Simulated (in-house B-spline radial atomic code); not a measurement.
**Rn III (Rn2+): [Xe] 4f14 5d10 6s2 6p3 10s1 (an excited or competing configuration)**

Method: Dirac-Hartree-Fock, average of configuration, Fermi nucleus of rms radius 5.6915 fm. Calculated with a radial B-spline atomic code at the basis-set limit.

Effective charges: Z_r = [3n² - l(l+1)]/(2<r>) from the radius, Z_e = n√(-2ε) from the energy, and Slater's rules. Values are occupation-weighted means over j. An effective charge above Z reflects the relativistic contraction of the inner shells.

```csv
shell,electrons,ε (eV),<r> (bohr),Z_r,Z_e,Slater
1s,2,-99110,0.01504,99.71,85.35,85.70
2s,2,-18229,0.0625,96.00,73.21,81.85
2p,6,-15672,0.05735,87.18,67.88,81.85
3s,2,-4569.4,0.1623,83.17,54.98,74.75
3p,6,-3824.4,0.1645,75.97,50.30,74.75
3d,10,-3014.4,0.1507,69.68,44.65,64.85
4s,2,-1153.9,0.3562,67.37,36.84,58.25
4p,6,-902.77,0.3789,60.71,32.58,58.25
4d,10,-597.92,0.3977,52.81,26.52,46.85
4f,14,-275.72,0.4065,44.29,18.01,35.45
5s,2,-258.27,0.7756,48.35,21.78,28.35
5p,6,-181.38,0.8712,41.90,18.26,28.35
5d,10,-85.965,1.067,32.32,12.57,14.85
6s,2,-54.588,1.807,29.88,12.02,9.30
6p,3,-37.471,2.168,24.44,9.96,9.30
10s,1,-3.4901,17.64,8.51,5.06,3.00
```

The least bound orbital is 10s1/2 at -3.49 eV, and it is also the most diffuse (<r> = 17.64 bohr).

Spin-orbit splittings of the orbital energies (j = l + 1/2 above j = l - 1/2 when positive): 2p 2755 eV, 3p 630.3 eV, 3d 130.8 eV, 4p 160.5 eV, 4d 30.18 eV, 4f 7.227 eV, 5p 33.54 eV, 5d 4.688 eV, 6p 4.983 eV.

For the 1s electron the small component carries 10.9 % of the norm, the zero-frequency Breit interaction raises the level by 404.2 eV, self-energy by 267.8 eV, and vacuum polarisation lowers it by 60.72 eV.

Cost: the run behind this took 5.3 s of wall time on one thread (processor not recorded).
